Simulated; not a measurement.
`[NH2][Al]([OH])[CH2][SiH3]` + NH₃ → `NC[SiH3]` + `[NH2][AlH][OH]`  (substitution at a C–Al bond)

Program: an electronic-structure code. Geometries: PBE0-D4/def2-TZVP. ΔE: electronic, gas phase. CBS: MP2 limit from def2 TZ/QZ plus the TZ coupled-cluster correction, frozen cores. This one scheme is used for every species. Functionals use def2-TZVPP. One conformer a species, not always the lowest.

CCSD(T)/CBS gives +112.8 kJ/mol.

(1) Another level gave +113.8 kJ/mol. Which?
A. HF/def2-TZVPP
B. SCS-MP2/def2-TZVPP
C. CAM-B3LYP-D4/def2-TZVPP
D. r2SCANh-D4/def2-TZVPP

Largest T1 diagnostic among the species: 0.011.

Results:

(1) D. r2SCANh-D4 113.8, HF/def2-TZVPP 94.6, SCS-MP2/def2-TZVPP 108.1, CAM-B3LYP-D4 103.6 kJ/mol.

Leaving LDA and LC-ωPBE aside and taking each functional with its dispersion term where it has one, the values, not all of them listed here, spread over 10.5 kJ/mol, from ωB97X-V to r2SCANh-D4. In def2-TZVPP, CCSD(T) changes the Hartree–Fock value by +15.8 kJ/mol (the triples alone add +2.1 kJ/mol) and MP2 changes it by +21.3 kJ/mol.

CCSD(T)/CBS has its own doubt, a few kJ/mol and more with outer-core shells, so smaller differences from it don't rank the levels.

Wall-clock times of runs on species here (4 to 13 atoms): PBE0-D4/def2-TZVPP single point (4 runs), 0.46 to 4 s each; PBE0-D4/def2-TZVP vibrational analysis (4 runs), 7.5 s to 3.4 min each. They ran on 2 to 4 threads of various AMD EPYC and Arm Neoverse processors (where recorded). Some hosts were shared, so the times are rough. The program was a development build.
